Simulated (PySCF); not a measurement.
Mean polarisability (bohr³) of eight compounds of closed-shell metals: PBE beside HF, computed with PySCF for isolated molecules in the bases named; differences from unrounded values. The eight are the first of their class met in an unordered collection, after screening for sound electronic states; none was chosen by its value. Each molecule has one DFT geometry for both levels.

```csv
molecule,basis,HF
"BeH₂, SMILES [BeH2]",def2-TZVPD,19.1
"Al(Me)(OH)2 (CH₅AlO₂), SMILES [CH3][Al]([OH])[OH]",def2-TZVP,37.6
"Li(OH) (HLiO), SMILES [Li][OH]",def2-TZVPD,13.7
"Al(Cl)(H)(iPr) (C₃H₈AlCl), SMILES C[CH](C)[AlH][Cl]",def2-TZVP,69.0
"Ga(H)2(OEt) (C2H7GaO), SMILES [O]([GaH2])CC",def2-TZVP,52.1
"Al(Me)(OH)2(OH2) (CH7AlO3), SMILES O.[CH3][Al]([OH])[OH] (of its parts, which are bonded in the computed structure), neutral, multiplicity 1",def2-TZVP,43.9
"AlH6P3, SMILES [Al]([PH2])([PH2])[PH2]",def2-TZVP,106.8
"Ga(H)2(Me)(OH2) (CH7GaO), SMILES O.[CH3][GaH2] (of its parts, which are bonded in the computed structure), neutral, multiplicity 1",def2-TZVPD,50.6
```

### Question
Estimate the PBE values and say how PBE differs from HF over the set. (The exact figures need the calculation; the answer reports its results.)

### Answer

| molecule | PBE | difference |
|---|---|---|
| BeH₂, SMILES [BeH2] | 21.6 | 2.5 |
| Al(Me)(OH)2 (CH₅AlO₂), SMILES [CH3][Al]([OH])[OH] | 45.0 | 7.4 |
| Li(OH) (HLiO), SMILES [Li][OH] | 20.6 | 6.9 |
| Al(Cl)(H)(iPr) (C₃H₈AlCl), SMILES C[CH](C)[AlH][Cl] | 77.6 | 8.6 |
| Ga(H)2(OEt) (C2H7GaO), SMILES [O]([GaH2])CC | 61.0 | 8.8 |
| Al(Me)(OH)2(OH2) (CH7AlO3), SMILES O.[CH3][Al]([OH])[OH] (of its parts, which are bonded in the computed structure), neutral, multiplicity 1 | 52.7 | 8.7 |
| AlH6P3, SMILES [Al]([PH2])([PH2])[PH2] | 117.7 | 11.0 |
| Ga(H)2(Me)(OH2) (CH7GaO), SMILES O.[CH3][GaH2] (of its parts, which are bonded in the computed structure), neutral, multiplicity 1 | 58.8 | 8.2 |
PBE lies below HF in 0 and above it in 8 of the eight; the mean signed difference is 7.8 and the largest 11.0 bohr³.
